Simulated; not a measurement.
ClFH₄N₂Si₂. The species carries charge 0 and has multiplicity 1. The bonds changed during the relaxation, so this is another structure than the one it started from.

```xyz
10

N     1.220    0.688   -0.533
Si    0.764   -0.567    0.428
Cl    2.326   -1.591    1.179
N    -0.792   -0.880    0.731
Si   -2.180    0.150   -0.140
F    -1.355    1.616    0.035
H     0.504    1.360   -0.792
H     2.159    0.884   -0.829
H    -1.078   -1.528    1.448
H    -1.568   -0.131   -1.527
```

(1) List the harmonic frequencies (cm⁻¹, unscaled) at PBE0-D4/def2-TZVP. (Estimate.)

(2) Is this a minimum?

(3) Give the ideal-gas thermochemistry at 298.15 K and 1 bar (rigid rotor, harmonic oscillator; point group C1, symmetry number 1).

## Answers

(1) The program gave: 31, 85, 155, 162, 227, 282, 329, 365, 482, 491, 548, 576, 680, 800, 843, 881, 949, 1035, 1133, 1537, 1914, 3521, 3654, 3716.

(2) Yes, all 24 modes are real.

(3) Zero-point energy 145.9 kJ/mol; H(298) − E = 171.2 kJ/mol; entropy 391.9 J/(mol·K), of which translation 170.7, rotation 120.7, vibration 100.4; G(298) − E = 54.4 kJ/mol. Modes under 100 cm⁻¹ are hindered rotations or soft bends, so the harmonic entropy is rough.

Wall-clock times of runs on this molecule (10 atoms): PBE0-D4/def2-TZVP relaxation, 67 s; PBE0-D4/def2-TZVP vibrational analysis, 1.7 min. They ran on 4 threads of Intel Xeon 6975P-C. The hosts were shared with other jobs. The program was a development build.
